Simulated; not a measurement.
# MP2, SCS-MP2 and SOS-MP2 from spin components

System: ammonia (H$_{3}$N), singlet, at a GFN2-xTB geometry. Level: MP2/6-311G**. Sums are taken with unrounded values, so a last digit can differ.

The input:
Input:
```yaml
crystal:
  periodic: [false, false, false]
  atoms:
    - {symbol: N, position_ang: [-0.00088861, 0.00220129, 0.11002386]}
    - {symbol: H, position_ang: [0.01587655, 0.93846578, -0.27548989]}
    - {symbol: H, position_ang: [0.81249024, -0.48875726, -0.24050098]}
    - {symbol: H, position_ang: [-0.82214652, -0.46511757, -0.25417613]}
basis:
  gaussian:
    orbitals: 6-311G__.json
magnetization: {spin_polarized: false}
correlation: {method: mp2}
```
The basis file holds 6-311G** in the JSON format of the Basis Set Exchange.

It gave an SCF energy of -56.210018 Eh, a same-spin correlation energy of -0.045285 Eh and an opposite-spin one of -0.153326 Eh.

Task: Work out the MP2, SCS-MP2 (6/5 and 1/3) and SOS-MP2 (1.3 and 0) correlation and total energies.

Result: MP2: -0.153326 + (-0.045285) = -0.198611 Eh, total -56.408629 Eh, as the program printed. SCS-MP2: 1.2 × (-0.153326) + (-0.045285)/3 = -0.199086 Eh, total -56.409104 Eh. SOS-MP2: 1.3 × (-0.153326) = -0.199324 Eh, total -56.409342 Eh. Opposite spins carry 77 % of the MP2 correlation; same-spin pairs are already kept apart by exchange.
